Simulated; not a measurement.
Reactions of `O=C=C[SiH3]`.

Isolated molecules relaxed with PBE0-D4/def2-TZVP; ΔE leaves out vibrations. CBS: MP2 limit from def2 TZ/QZ plus the TZ coupled-cluster correction, frozen cores. This one scheme is used for every species. Functionals use def2-TZVPP. For Ge outer-core shells are correlated without core-valence functions, which leaves a few kJ/mol of doubt a bond. Scalar relativity is left out up to krypton. Each species was taken in one conformer, which may not be the lowest.

| reaction | MP2/CBS(def2) (eV) | HF/CBS(def2) (eV) | PBE0-D4 (eV) | CCSD(T)/CBS(def2) (eV) |
| --- | --- | --- | --- | --- |
| `O=C=C[SiH3]` + `ClC1=CB1` → `[SiH3]C1=C(Cl)B1` + `C=C=O` | 0.14 | 0.14 | 0.12 | 0.12 |
| `O=C=C[SiH3]` + `[OH][GeH]([F])[SH]` → `[OH][GeH]([F])[S][SiH3]` + `C=C=O` | -0.34 | -0.27 | -0.34 | -0.33 |
| `O=C=C[SiH3]` + `C=[CH][GeH3]` → `C=[CH][GeH2][SiH3]` + `C=C=O` | 0.20 | 0.25 | 0.07 | 0.13 |
| `O=C=C[SiH3]` + H₂O → `O=C=CO` + SiH₄ | 1.88 | 1.58 | 1.63 | 1.72 |
| `O=C=C[SiH3]` + `OC1(F)COC1` → `FC1([SiH3])COC1` + `O=C=CO` | 1.46 | 1.53 | 1.38 | 1.37 |
| `O=C=C[SiH3]` + `B[Si](O)(F)Cl` → `B[Si](F)(Cl)O[SiH3]` + `C=C=O` | -0.72 | -0.96 | -0.66 | -0.75 |
| `O=C=C[SiH3]` + `O[SiH3]` → `[SiH3]O[SiH3]` + `C=C=O` | -0.73 | -0.99 | -0.67 | -0.76 |
| `O=C=C[SiH3]` + `CC(C)=N` → `CC(C)=N[SiH3]` + `C=C=O` | 0.04 | 0.01 | 0.05 | 0.05 |
| `O=C=C[SiH3]` + `BNB` → `BN[SiH3]` + `BC=C=O` | 0.09 | 0.13 | 0.10 | 0.09 |
| `O=C=C[SiH3]` + `CNCF` → `FCN[SiH3]` + `CC=C=O` | -0.36 | -0.39 | -0.31 | -0.36 |

Largest T1 diagnostic: 0.017, for `BC=C=O`.

Wall-clock times of runs on species here (3 to 14 atoms): PBE0-D4/def2-TZVPP single point (25 runs), 0.2 to 11 s each on 2 to 4 threads, plus one NVIDIA H100 GPU for one of the runs; CCSD(T)/def2-TZVPP single point (25 runs), 0.3 s to 5.9 min each on 2 to 4 threads, plus one NVIDIA H100 GPU for one of the runs. They ran on various AMD EPYC, Arm Neoverse and Intel Xeon processors (where recorded). Some hosts and some GPUs were shared, so the times are rough. The program was a development build.
